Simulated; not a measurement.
Isolated molecules relaxed with PBE0-D4/def2-TZVP; ΔE leaves out vibrations. CCSD(T)/CBS adds triple-zeta CCSD(T) − MP2 to the extrapolated MP2 energy (def2 sets, frozen cores). Functionals use def2-TZVPP. HSE06 is defined as in plane-wave codes. Scalar relativity is left out up to krypton. One conformer a species, not always the lowest.

Consider the substitution at a C–Si bond: `BO[SiH2]C` + `[SH][Zn][Cl]` → `C[S][Zn][Cl]` + `BO[SiH3]`.

`BO[SiH2]C`:

Z-matrix (Å, degrees):
```
Si
O 1 1.663
C 1 1.855 2 108.8
H 1 1.485 2 106.8 3 120.0
H 1 1.488 2 109.0 3 -121.7
B 2 1.345 1 132.5 3 120.3
H 3 1.092 1 111.0 2 -62.7
H 3 1.093 1 110.3 2 177.5
H 3 1.092 1 110.8 2 57.8
H 6 1.205 2 120.2 1 0.2
H 6 1.200 2 118.1 1 -179.7
```

`[SH][Zn][Cl]`:

```xyz
4

S    -1.224   -0.264   -1.027
Zn    0.647    0.101   -0.027
Cl    2.482    0.456    0.920
H    -1.906   -0.292    0.133
```

`C[S][Zn][Cl]`:

Cartesian coordinates in Å:
```
C -0.842 0.175 -0.838
S 0.661 1.099 -0.375
Zn 1.436 -0.081 1.247
Cl 2.205 -1.223 2.833
H -0.609 -0.832 -1.180
H -1.289 0.726 -1.666
H -1.561 0.136 -0.021
```

`BO[SiH3]`:

```xyz
8

B    -0.174   -1.317    0.824
O     0.282   -0.058    0.682
Si    0.175    1.034   -0.561
H    -0.790   -1.839   -0.069
H     0.053   -1.886    1.854
H    -0.576    0.443   -1.698
H     1.553    1.385   -0.979
H    -0.523    2.238   -0.052
```

```
           level  ΔE (eV)
          PBE-D4     0.75
       r2SCAN-D4     0.80
        PBE-QIDH     0.80
         r2SCAN0     0.82
           HSE06     0.78
       CAM-B3LYP     0.78
         LC-ωPBE     0.81
CCSD(T)/def2-SVP     0.74
```

**Question.** What does CCSD(T)/CBS give? (Best estimate.)

**Answer.** The program gave: +0.78 eV. The listed levels differ from it by -0.03, 0.02, 0.02, 0.04, 0.00, 0.00, 0.03, -0.04 eV.

Largest T1 diagnostic among the species: 0.014.

From BLYP to BHLYP (50 % exact exchange), in def2-TZVPP and without D4, ΔE moves by +0.07 eV. At CCSD(T), def2-SVP lies −0.05 eV from the extrapolated value and def2-TZVPP +0.01 eV. Leaving LDA and LC-ωPBE aside and taking each functional with its dispersion term where it has one, the values, not all of them listed here, spread over 0.13 eV, from BLYP-D4 to B97M-V. LDA lies +0.06 eV from PBE without D4.

CCSD(T)/CBS has its own doubt, a few kJ/mol, so smaller differences from it don't rank the levels.

Wall-clock times of runs on species here (4 to 11 atoms): BLYP-D4/def2-TZVPP single point (4 runs), 0.75 to 1.2 s each; PBE-D4/def2-TZVPP single point (4 runs), 0.9 to 1.4 s each; PBE0-D4/def2-TZVPP single point (4 runs), 1 to 2 s each; r2SCAN-D4/def2-TZVPP single point (4 runs), 1.8 to 2.7 s each; PBE0-D4/def2-TZVP relaxation (4 runs), 7 to 20 s each; CCSD(T)/def2-TZVPP single point (2 runs), 11 to 98 s each. They ran on 2 to 4 threads of various AMD EPYC, Arm Neoverse and Intel Xeon processors. The hosts were shared, and the program was a development build.
